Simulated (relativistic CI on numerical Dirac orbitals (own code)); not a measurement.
Radial Dirac CI calculation of Ir IV.

Command:

```sh
python run_levels.py task.json out
```

Input:

```
atom Ir  Z=77  charge=3  electrons=74
nucleus A=193  rms_radius_fm=5.4032
hamiltonian dirac-coulomb  breit=off  qed=on  c_scale=1
orbitals kli  potential=per-configuration
slater_scale 1
correlation none
mixing on
grid step=0.008 r_max=64.9
scf mixing=0.4 start=green max_iterations=150 tolerance=2e-08 node_fill=0.05
configurations
  [Xe] 4f14 5d6
  [Xe] 4f14 5d5 6s
  [Xe] 4f14 5d5 6p
  [Xe] 4f14 5d4 6s2
end
```

Output:

```
SCF 1: [Xe] 4f14 5d6
 iter      energy (Ha)   residual   last orbital (Ha)
    1    -17785.358224   3.93e+00     -4.11105
    2    -17840.874090   1.01e+00     -2.14050
    3    -17844.353903   2.45e-01     -1.58853
    4    -17844.709720   2.04e-01     -1.61503
    5    -17844.785355   3.81e-02     -1.53386
    6    -17844.792979   3.93e-03     -1.55752
    7    -17844.794519   7.56e-03     -1.55549
    8    -17844.793428   1.60e-03     -1.55182
    9    -17844.793635   2.60e-04     -1.55217
   10    -17844.793671   1.62e-06     -1.55226
   11    -17844.793671   1.70e-07     -1.55226
   12    -17844.793671   1.43e-08     -1.55226
SCF 2: [Xe] 4f14 5d5 6s
 iter      energy (Ha)   residual   last orbital (Ha)
    1    -17787.250652   3.89e+00     -2.36320
    2    -17840.704246   1.02e+00     -1.59141
    3    -17844.134867   2.45e-01     -1.34788
    4    -17844.479189   1.98e-01     -1.34864
    5    -17844.547124   3.44e-02     -1.31034
    6    -17844.554931   2.64e-03     -1.31702
    7    -17844.556042   6.73e-03     -1.31646
    8    -17844.555038   9.13e-04     -1.31481
    9    -17844.555206   7.21e-05     -1.31487
   10    -17844.555199   1.97e-05     -1.31485
   11    -17844.555197   1.53e-07     -1.31484
   12    -17844.555197   1.47e-07     -1.31484
   13    -17844.555197   1.62e-09     -1.31484
SCF 3: [Xe] 4f14 5d5 6p
 iter      energy (Ha)   residual   last orbital (Ha)
    1    -17787.183360   3.88e+00     -1.69486
    2    -17840.389585   1.01e+00     -1.16021
    3    -17843.824239   2.45e-01     -1.00035
    4    -17844.161690   1.97e-01     -0.99565
    5    -17844.231070   3.43e-02     -0.97041
    6    -17844.238877   3.94e-03     -0.97331
    7    -17844.239509   6.30e-03     -0.97287
    8    -17844.238698   5.96e-04     -0.97178
    9    -17844.238812   2.16e-05     -0.97175
   10    -17844.238815   2.48e-05     -0.97174
   11    -17844.238813   1.99e-07     -0.97173
   12    -17844.238813   1.15e-07     -0.97173
   13    -17844.238813   1.18e-09     -0.97173
SCF 4: [Xe] 4f14 5d4 6s2
 iter      energy (Ha)   residual   last orbital (Ha)
    1    -17788.980121   3.81e+00     -2.36320
    2    -17840.396767   1.01e+00     -1.61381
    3    -17843.837434   2.43e-01     -1.37711
    4    -17844.164789   1.99e-01     -1.37979
    5    -17844.231792   3.39e-02     -1.34479
    6    -17844.240248   4.23e-03     -1.35193
    7    -17844.240741   5.73e-03     -1.35119
    8    -17844.239868   7.31e-04     -1.34969
    9    -17844.240012   5.65e-05     -1.34972
   10    -17844.240003   1.06e-05     -1.34972
   11    -17844.240003   1.28e-07     -1.34971
   12    -17844.240003   1.05e-07     -1.34971
   13    -17844.240003   9.95e-10     -1.34971
orbital energies (Ha): 4d5/2 -11.8872  4f5/2 -3.7727  4f7/2 -3.6586  5s -4.9549  5p1/2 -3.7334  5p3/2 -3.2349  5d3/2 -1.6047  5d5/2 -1.5523
configuration averages (Ha): Dirac-Coulomb, Breit, QED
  5d6                         -17844.793671    0.000000   13.492907
  5d5 6s                      -17844.555197    0.000000   13.494499
  5d5 6p                      -17844.238813    0.000000   13.493262
  5d4 6s2                     -17844.240003    0.000000   13.496197
levels: no., configuration, term, J, E (cm-1), weight
   1 5d6                    5D   4                0.0  0.86
   2 5d6                    5D   3             5216.2  0.93
   3 5d6                    5D   2             5580.3  0.73
   4 5d6                    5D   1             8053.1  0.85
   5 5d6                    5D   0             8440.5  0.82
   6 5d6                    3H   4            16901.4  0.25
   7 5d6                    3P   2            20642.3  0.56
   8 5d6                    3H   5            20803.1  0.51
   9 5d6                    3H   6            21261.9  0.86
  10 5d6                    3F   3            23540.3  0.53
  11 5d6                    3F   2            24875.4  0.81
  12 5d6                    1S   0            26900.2  0.58
  13 5d5 6s                 7S   3            27438.4  0.92
  14 5d6                    3H   4            27534.8  0.56
lowest total energy -17831.457944 Ha
end: converged
```

Against the reference input this run has: Breit term off, grid step 0.008. The reference run ends at -17811.688493 Ha with Breit and QED terms.

With so few configurations and no correlation, terms lie too far apart (by 10 to 50 % or more near neutrality), their order can be wrong, and levels of other configurations are missing.
